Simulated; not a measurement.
Coulomb parameter of the 6d shell of neutral darmstadtium in the model configuration [Rn] 5f14 6d7.5 7s1 7p1.5, as a second difference U = [E(n + 0.25) + E(n - 0.25) - 2 E(n)] / (0.25)^2 with all orbitals relaxed. "Bare": the charge of the atom changes with n. "Screened": the 7p shell takes up the change at fixed total charge, which measures U(6d,6d) + U(7p,7p) - 2 U(6d,7p). Calculated with a radial shooting solver on a logarithmic mesh with Libxc functionals: scalar-relativistic Kohn-Sham, r2SCAN, spin-unpolarised, spherical densities, finite nucleus; meta-GGA in the generalised Kohn-Sham scheme; Fermi nuclear charge, rms radius 6.05 fm (estimated from 0.836 A^(1/3) + 0.57 fm). Estimate both.

Answer. U(bare) = 8.441 eV, U(screened by 7p) = 1.813 eV, against the Slater integral F0(6d,6d) = 13.575 eV with frozen orbitals. The step up makes a negative ion, whose loosely bound charge lowers the bare value.

Run times: 5 timed runs behind this took 0.14 to 0.15 s of wall time each (median 0.14 s), on one thread (processor not recorded).
